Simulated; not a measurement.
Reactions of `BCCCO`.

Gas-phase electronic energies from the program, PBE0-D4/def2-TZVP geometries. CCSD(T)/CBS adds triple-zeta CCSD(T) − MP2 to the extrapolated MP2 energy (def2 sets, frozen cores). This one scheme is used for every species. Functionals use def2-TZVPP. Triplets are unrestricted, without spin–orbit coupling. For As, Br outer-core shells are correlated without core-valence functions, which leaves a few kJ/mol of doubt a bond. Scalar relativity is left out up to krypton. Each species was taken in one conformer, which may not be the lowest. Close contacts that the SMILES don't draw, and that count in the energies: H···B 1.36 Å in `B[As](C)[SiH3]`; O···B 1.67 Å in `BC(O)CC`; Br···B 2.32 Å in `BCBr`.

```tsv
reaction	CCSD/CBS(def2) (kJ/mol)	r2SCAN-D4 (kJ/mol)	PBE0-D4 (kJ/mol)	ωB97M-V (kJ/mol)	CCSD(T)/CBS(def2) (kJ/mol)
`BCCCO` + `C[AsH][SiH3]` → `B[As](C)[SiH3]` + `CCCO`	-35	-58	-59	-41	-46
`BCCCO` → `CC(C)BO`	-224	-227	-223	-225	-226
`BCCCO` → `[BH3-][O+]=C(C)C`	-18	-47	-35	-34	-25
`BCCCO` + `[CH3][Al]([OH])[SiH2]F` → `[BH2][Al]([CH3])[SiH2]F` + `OCCCO`	262	262	250	263	262
`BCCCO` + `OC=S` → `BCC(O)=S` + ethanol	-29	-35	-34	-31	-30
`BCCCO` → `BC(O)CC`	-4	-17	-13	-13	-10
`BCCCO` + HBr → `BCCBr` + CH₃OH	18	19	19	21	18
`BCCCO` → `BCCOC`	36	31	34	34	37
`BCCCO` → `[CH2]` (triplet) + `BCCO`	423	410	431	436	435
`BCCCO` + HBr → `BCBr` + ethanol	-2	-10	-9	-4	-6
```

Largest T1 diagnostic: 0.018, for `OC=S`.

Wall-clock times of runs on species here (2 to 14 atoms): PBE0-D4/def2-TZVPP single point (20 runs), 0.5 to 12 s each; B97M-V/def2-TZVPP single point (16 runs), 1.1 to 25 s each; PBE0-D4/def2-TZVP relaxation (20 runs), 2.4 s to 2.1 min each; CCSD(T)/def2-TZVPP single point (20 runs), 0.89 s to 5.6 min each. They ran on 2 to 4 threads of various AMD EPYC, Arm Neoverse and Intel Xeon processors (where recorded). Some hosts were shared, and the program was a development build.
